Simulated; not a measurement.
Task: The table gives one normalised radial function P(r) = r R(r) of Ac50+ in [Kr] 4d3 (r in bohr). Method: scalar-relativistic Kohn-Sham, PBE, spin-polarised, spherical densities, finite nucleus; open shells are filled with parallel spins first (spin-orbit coupling, left out, can overturn this in heavy ions); Fermi nuclear charge, rms radius 5.6697 fm; computed with a radial shooting solver on a logarithmic mesh with Libxc functionals.

| r | P |
|---|---|
| 0.002272 | 0.0005 |
| 0.002582 | 0.0007 |
| 0.002911 | 0.0010 |
| 0.003309 | 0.0014 |
| 0.003761 | 0.0020 |
| 0.004274 | 0.0028 |
| 0.004819 | 0.0038 |
| 0.005477 | 0.0054 |
| 0.006225 | 0.0075 |
| 0.007075 | 0.0105 |
| 0.008042 | 0.0146 |
| 0.009067 | 0.0198 |
| 0.01031 | 0.0274 |
| 0.01171 | 0.0378 |
| 0.01331 | 0.0520 |
| 0.01513 | 0.0710 |
| 0.01706 | 0.0945 |
| 0.01939 | 0.1275 |
| 0.02204 | 0.1704 |
| 0.02504 | 0.2256 |
| 0.02846 | 0.2954 |
| 0.03209 | 0.3759 |
| 0.03648 | 0.4790 |
| 0.04146 | 0.6001 |
| 0.04712 | 0.7369 |
| 0.05355 | 0.8840 |
| 0.06038 | 1.0227 |
| 0.06862 | 1.1576 |
| 0.07799 | 1.2593 |
| 0.08864 | 1.3035 |
| 0.1007 | 1.2633 |
| 0.1136 | 1.1268 |
| 0.1291 | 0.8597 |
| 0.1467 | 0.4652 |
| 0.1668 | -0.0369 |
| 0.1895 | -0.6012 |
| 0.2137 | -1.1259 |
| 0.2429 | -1.6042 |
| 0.2761 | -1.9230 |
| 0.3138 | -2.0295 |
| 0.3538 | -1.9273 |
| 0.4021 | -1.6404 |
| 0.457 | -1.2481 |
| 0.5194 | -0.8429 |
| 0.5903 | -0.4997 |
| 0.6656 | -0.2682 |
| 0.7564 | -0.1180 |
| 0.8597 | -0.0433 |
| 0.9771 | -0.0129 |
| 1.111 | -0.0031 |
| 1.252 | -0.0006 |
| 1.423 | -0.0001 |
| 1.617 | 0.0000 |

Which n and l does it have? It may be an empty orbital.

Result: n = 4, l = 2: the number of nodes gives n - l - 1 = 1, the rise at small r (about r^(l+1), flatter next to the nucleus through relativity) gives l, and the extent must fit the shell. The curve is that of 4d down; the table hardly tells the two spins apart. 4d down (empty): eigenvalue -2769.1 eV, 1 radial node at r = 0.165 bohr, <r> = 0.321 bohr, 90 % of the charge inside 0.467 bohr.

Timing: the calculation behind this took 0.18 s on one thread (processor not recorded).
